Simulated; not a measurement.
Input (CCSD(T)/cc-pVQZ):

Input:
```yaml
crystal:
  periodic: [false, false, false]
  atoms:
    - {symbol: C, position_ang: [1.21632433, -0.06610190, -0.33003638]}
    - {symbol: C, position_ang: [-0.01604231, -0.01371774, 0.04003491]}
    - {symbol: O, position_ang: [-1.16868300, 0.10870740, 0.20657606]}
    - {symbol: H, position_ang: [2.14777190, -0.39074138, 0.08740038]}
basis:
  gaussian:
    orbitals: cc-pVQZ
magnetization: {spin_polarized: true, initial_magnetization: 1}
correlation: {method: ccsd_t, electrons: outside_noble_gas}
```

Output:

```
Functional definition: HF
integrals: 1.26 GiB planned
1173 factors; integrals over basis functions are off by at most 9.9e-4 eV
mean field: 0.62 GiB planned
mean field evaluation 1: about -4111.3018 eV, gradient 1.9e1 eV
mean field evaluation 2: about -4111.3035 eV, gradient 1.9e1 eV
mean field evaluation 4: about -4112.9353 eV, gradient 3.2e0 eV
mean field evaluation 8: about -4113.0214 eV, gradient 2.9e-1 eV
mean field evaluation 16: about -4111.3011 eV, gradient 1.9e1 eV
mean field evaluation 32: about -4113.0295 eV, gradient 5.1e-3 eV
mean field evaluation 64: about -4112.9565 eV, gradient 3.7e-1 eV
mean field evaluation 96: about -4112.8611 eV, gradient 2.9e-3 eV
mean field evaluation 128: about -4112.8610 eV, gradient 4.9e-2 eV
mean field evaluation 160: about -4112.8589 eV, gradient 2.9e-2 eV
mean field -4113.02952657 eV, -151.1510471898 hartree, gradient 3.1e-6 eV, S^2 0.814101; 9 other end points of the search recorded, 0 dependent functions left out
determinant -4113.02952657 eV, -151.1510471898 hartree, with singles and doubles -4128.09291997 eV, -151.7046166869 hartree
determinant -4112.86114897 eV, -151.1448594272 hartree, with singles and doubles -4127.82146264 eV, -151.6946408141 hartree
determinant -4113.02952657 eV, -151.1510471898 hartree, with singles and doubles -4127.85847894 eV, -151.6960011380 hartree
determinant -4112.86114897 eV, -151.1448594272 hartree, with singles and doubles -4127.59973884 eV, -151.6864926147 hartree
3 core orbitals not correlated
reference -4113.02952657 eV, -151.1510471898 hartree; 8, 7 occupied and 184, 185 virtual orbitals, 1173 factors
second order -14.62780638 eV of doubles, -0.00000000 eV of singles
coupled cluster: 1.78 GiB planned
cycle   1  -14.82895385 eV  change   -1.5e-6 eV  update   2.7e-6
perturbative correction -0.77267422 eV, -0.0283952539 hartree
Total energy: -4128.63115464 eV, -151.7243964462 hartree
```

It need not be the lowest isomer of its formula.
